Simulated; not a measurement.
## Which is lower?

The two ends of one reaction step of CH4AlClF2, closed shell (PBE0-D4/def2-TZVP).

A:

Al1  (-0.751, -0.090, 0.078)
C2  (0.864, -1.121, -0.160)
F3  (-2.014, -0.222, -0.977)
F4  (-1.145, 0.546, 1.567)
H5  (-0.481, 2.575, 0.652)
Cl6  (-0.047, 2.330, -0.537)
H7  (0.709, -2.161, 0.142)
H8  (1.687, -0.725, 0.441)
H9  (1.179, -1.133, -1.206)
(Å)

B:

```
9
angstrom
Al -1.2654 0.4642 0.1928
C 1.0834 -0.4862 -0.1789
F -1.7190 -0.1575 -1.2539
F -1.6055 -0.3885 1.5536
H 0.8604 0.5412 -0.4986
Cl -0.9172 2.5065 0.3670
H 0.4449 -0.8843 0.6221
H 2.0892 -0.4506 0.2371
H 1.0293 -1.1449 -1.0413
```

Program: an electronic-structure code. Basis: def2-TZVPP. Cores are frozen in the correlated methods. B3LYP uses VWN-RPA correlation.

**Question.** Which structure is lower at CCSD(T), and by how much? (Judge from chemistry; the value comes from the calculation.)

**Answer.** The calculation gives: B, by 130.2 kJ/mol (electronic energy, against the other). By their contacts, A is CH₄AlClF₂ ([CH3][Al]([F])([F])[ClH]) and B is a complex of AlClF₂ ([F][Al]([F])[Cl]) + CH₄.

All methods give the same order:

```csv
method,E(B) − E(A) (kJ/mol)
SPW92,-119.7
PBE-D4,-123.3
BLYP-D4,-124.5
r2SCAN-D4,-135.2
B97M-V,-134.8
PBE0-D4,-129.1
B3LYP-D4,-129.2
r2SCAN0-D4,-137.0
BHLYP-D4,-136.0
CAM-B3LYP-D4,-129.1
wB97X-V,-130.5
wB97M-V,-128.6
B2PLYP,-131.6
PBE-QIDH,-134.2
RPA on PBE,-124.0
HF,-145.9
MP2,-133.7
CCSD,-131.6
CCSD(T),-130.2
```

The T1 diagnostic stays at or below 0.011.

Labels in which every atom is bracketed show which atoms are joined, not bond orders.

For scale, one of the runs: CCSD(T)/def2-TZVPP, 233 basis functions, launched by `dft run in.yaml --threads 4 --pin off --events-out ev --progress --plain --max-ram 9574MiB`. Hardware: 4 CPU threads of an Intel Xeon, shared host. Wall time 2.4 min; peak host memory 4.1 GiB.
